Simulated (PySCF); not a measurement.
CH7BOSi. Atoms are numbered in the order given.

```xyz
11

B     -0.4755    -1.0804     0.0000
H     -1.6846    -0.9265     0.0000
C      0.1531    -2.5158     0.0000
H     -0.2057    -3.0829     0.8783
H     -0.2057    -3.0829    -0.8783
H      1.2537    -2.5159     0.0000
O      0.3142     0.0242     0.0000
Si     0.0009     1.6756     0.0000
H     -1.4685     1.9259     0.0000
H      0.6219     2.2634     1.2165
H      0.6219     2.2634    -1.2165
```

Coordinates come from a B3LYP-D3(BJ)/def2-SVP optimisation. This is a generated structure with no PubChem entry under its InChIKey; it may be hypothetical. The values are those of a single conformer.

Level of theory: PBE/def2-TZVP in PySCF.

ESP charges are fitted to the potential on shells at 1.4 to 2.0 van der Waals radii. Atomic charges (e):

```
atom  Mulliken  Löwdin  ESP fit  meta-Löwdin
----  --------  ------  -------  -----------
B1        0.12       …     0.64         0.21
H2       -0.03    0.06    -0.19        -0.02
C3       -0.42   -0.29    -0.81        -0.47
H4        0.13       …     0.19         0.14
H5        0.13       …     0.19         0.14
H6        0.12       …     0.19         0.12
O7       -0.25    0.27    -0.36        -0.53
Si8       0.26    0.22     0.29         0.69
H9       -0.03       …    -0.06        -0.10
H10      -0.02       …    -0.04        -0.09
H11      -0.02       …    -0.04        -0.09
```

Q: Some entries are withheld; supply them. (The exact figures need the calculation; the answer reports its results.)

A: 
- B1, Löwdin: -0.60
- H4, Löwdin: 0.16
- H5, Löwdin: 0.16
- H6, Löwdin: 0.14
- H9, Löwdin: -0.03
- H10, Löwdin: -0.04
- H11, Löwdin: -0.04

Q: Give the Mayer and Wiberg (Löwdin basis) orders of the bonds. (Estimate from the structure and the level; the computed values follow.)

A: 
```json
[
 {"bond": "B1–H2", "Mayer": "0.99", "Wiberg": "0.88"},
 {"bond": "B1–C3", "Mayer": "1.03", "Wiberg": "1.39"},
 {"bond": "C3–H4", "Mayer": "0.93", "Wiberg": "0.85"},
 {"bond": "C3–H5", "Mayer": "0.93", "Wiberg": "0.85"},
 {"bond": "C3–H6", "Mayer": "0.95", "Wiberg": "0.87"},
 {"bond": "B1–O7", "Mayer": "1.30", "Wiberg": "1.93"},
 {"bond": "O7–Si8", "Mayer": "1.11", "Wiberg": "1.42"},
 {"bond": "Si8–H9", "Mayer": "0.94", "Wiberg": "0.95"},
 {"bond": "Si8–H10", "Mayer": "0.94", "Wiberg": "0.96"},
 {"bond": "Si8–H11", "Mayer": "0.94", "Wiberg": "0.96"}
]
```
